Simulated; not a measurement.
Total energies of C₃H₆FIn, SMILES `[CH3][InH]/[CH]=C\F`.

Cartesian coordinates in Å:
```
C 0.068 1.384 -1.535
In 1.092 0.489 0.124
C 0.175 -1.048 1.303
C -1.036 -1.526 1.090
F -1.825 -1.084 0.093
H -0.914 0.931 -1.669
H 0.653 1.257 -2.448
H -0.050 2.456 -1.365
H 2.691 0.942 0.609
H 0.694 -1.500 2.144
H -1.548 -2.302 1.654
```

Charge 0, multiplicity 1. Correlated methods include outer-core shells of In, which these sets cover unevenly. In takes the def2 core potential. Geometry: relaxed with PBE0-D4/def2-TZVP. It is one conformer, not always the lowest. Basis def2-TZVPP.

RPA on PBE orbitals: Hartree–Fock energy of these orbitals -405.71611 Eh, correlation -1.62253 Eh (frozen core).

```
             functional  energy without D4 (Eh)  D4 term (kJ/mol)
            LDA (SPW92)              -405.87723                 –
                 revPBE              -407.92740             -57.2
                   BLYP              -407.83300             -43.0
                   PBE0              -407.70174             -17.0
                  B3LYP              -408.02067             -32.2
HSE06 (plane-wave form)              -407.68910             -16.0
                  BHLYP              -407.75070             -26.5
              CAM-B3LYP              -407.83247             -17.4
                ωB97X-V              -407.85689                 –
                ωB97M-V              -407.80568                 –
```

(1) Give the same for PBE, r2SCAN, B97M-V, r2SCANh, r2SCAN0, LC-ωPBE, B2PLYP, PBE-QIDH. (Estimate.)

B3LYP takes the VWN-RPA correlation (the form of Gaussian; ORCA's B3LYP/G). HSE06 is the plane-wave form, built on full-range PBE exchange. The double hybrids freeze the cores in their second-order part.

Answers

(1) Computed: 
```json
{"functional": "PBE", "energy without D4 (Eh)": "-407.68792", "D4 term (kJ/mol)": "-19.9"}
{"functional": "r2SCAN", "energy without D4 (Eh)": "-407.90077", "D4 term (kJ/mol)": "-4.9"}
{"functional": "B97M-V", "energy without D4 (Eh)": "-407.91497", "D4 term (kJ/mol)": "–"}
{"functional": "r2SCANh", "energy without D4 (Eh)": "-407.87596", "D4 term (kJ/mol)": "-5.3"}
{"functional": "r2SCAN0", "energy without D4 (Eh)": "-407.84030", "D4 term (kJ/mol)": "-5.9"}
{"functional": "LC-ωPBE", "energy without D4 (Eh)": "-407.84196", "D4 term (kJ/mol)": "–"}
{"functional": "B2PLYP", "energy without D4 (Eh)": "-407.56643", "D4 term (kJ/mol)": "–"}
{"functional": "PBE-QIDH", "energy without D4 (Eh)": "-407.46643", "D4 term (kJ/mol)": "–"}
```

LC-ωPBE has ω = 0.4 bohr⁻¹.

Wall times of runs on this molecule (11 atoms): LC-wPBE/def2-TZVPP single point, 3.7 s; PBE0-D4/def2-TZVPP single point, 4.2 s; wB97X-V/def2-TZVPP single point, 10 s; wB97M-V/def2-TZVPP single point, 14 s; PBE0-D4/def2-TZVP relaxation, 2.5 min; PBE0-D4/def2-TZVP vibrational analysis, 3.4 min. They ran on 4 threads of Arm Neoverse V1. The hosts were shared, and the program was a development build.
